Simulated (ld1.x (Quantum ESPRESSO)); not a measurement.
# Which change was made? (At, TM)

* Element: astatine (At)
* Generator: ld1.x (Quantum ESPRESSO) 7.5
* Type: norm-conserving Troullier–Martins (Kleinman–Bylander form)
* Functional: LDA (PZ)
* Relativity: scalar-relativistic
* Frozen core: [Xe] 4f14 5d10
* Valence charge: 7
* Reference configuration: 6s1.75 6p5.25
* Partial waves: 6s (bound): rc 1.35 bohr; 6d channel at 0.4 Ry: rc 1.90 bohr; 6p (bound): rc 1.80 bohr
* Local potential: the p channel
* Core correction: none

Cutoffs, loose and tight: the cutoffs (Ry, on a coarse ladder) from which the occupation-weighted sum of valence levels, in a spherical-Bessel basis at the reference potential, stays within 10 and 1 mRy of its value at 400 Ry. They do not see the model core or the augmentation charge, which bear on the density cutoff. Test errors are all-electron minus pseudo excitation energies from the reference, over the configurations 6s2 6p5; 6s2 6p4; 6s2 6p3; 6s2 6p5.3; 6s1 6p6; 6s2 6p1; 6s2 6p2 (two spin-polarised tests are not counted in the largest error); variants that change the core or the reference have their own tests.

The base gives: outcome: generated; cutoff, loose: 100 Ry; cutoff, tight: 200 Ry; bound ghosts: d, s; largest test error (meV): -11.

Task: After one change the result is: outcome: generated; cutoff, loose: 140 Ry; cutoff, tight: 230 Ry; bound ghosts: s, p; largest test error (meV): +363. Which change was it?
A. functional revPBE
B. reference 6s2 6p5
C. wave 6p (bound): rc 1.80 bohr becomes 6p (bound): rc 2.04 bohr
D. core [Xe] 4f14, valence charge 17; reference 5d10 6s2 6p5; waves now 6s (bound): rc 1.30 bohr; 6p (bound): rc 1.80 bohr; 5d (bound): rc 1.75 bohr; 5f channel at 0.2 Ry: rc 1.40 bohr; local potential all-electron potential smoothed inside 1.00 bohr (lloc = -1); core correction Bessel-smoothed model core inside 0.85 bohr

Result: D. The others give: wave 6p (bound): rc 1.80 bohr becomes 6p (bound): rc 2.04 bohr → outcome: generated; cutoff, loose: 100 Ry; cutoff, tight: 200 Ry; bound ghosts: d; largest test error (meV): +175 | functional revPBE → outcome: generated; cutoff, loose: 100 Ry; cutoff, tight: 200 Ry; bound ghosts: d, s; largest test error (meV): -308 | reference 6s2 6p5 → outcome: generated; cutoff, loose: 100 Ry; cutoff, tight: 200 Ry; bound ghosts: d, s; largest test error (meV): -31.

Time and hardware: 5 timed runs behind this took 1.8 to 3.5 s of wall time each (median 2.9 s), on one thread (processor not recorded).
